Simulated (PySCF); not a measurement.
Intended: AgF, triplet, geometry from GFN2-xTB (such geometries of metal compounds can be far from the true shape) (the multiplicity is a formal guess) (core potentials on Ag), PBE0/def2-SVP, TDA (PySCF).

Here is a job for PySCF.
```python
from pyscf import gto, scf, dft, tdscf

mol = gto.Mole()
mol.atom = '''
    Ag   -0.000000   -0.000000   -0.331953
    F     0.000000    0.000000    1.733533
'''
mol.basis = 'def2-svp'
mol.ecp = {'Ag': 'def2-svp'}
mol.charge = 0
mol.spin = 2
mol.verbose = 3
mol.build()

mf = dft.UKS(mol)
mf.xc = 'pbe0'
mf.max_cycle = 2
mf.kernel()
td = mf.TDA()
td.nstates = 5
td.kernel()
td.analyze(verbose=3)
```

What the program printed (banner, timings and long lists left out):

```
SCF not converged.
SCF energy = -231.220372858843 after 2 cycles  <S^2> = 2.0479091  2S+1 = 3.0317712

WARN: Ground state SCF is not converged

Traceback (most recent call last):
  File "input.py", line 21, in <module>
  File "site-packages/pyscf/tdscf/uhf.py", line 771, in kernel
  File "site-packages/pyscf/tdscf/_lr_eig.py", line 150, in eigh
RuntimeError: Not enough eigenvalues
```

### Question
What went wrong, and how is it mended?

### Answer
The response ran on an unconverged SCF. The run stops with an error: `RuntimeError: Not enough eigenvalues`. Mend: converge the SCF first.
```diff
 mf.xc = 'pbe0'
-mf.max_cycle = 2
 mf.kernel()
```
The mended run converges to -246.48236 Eh.
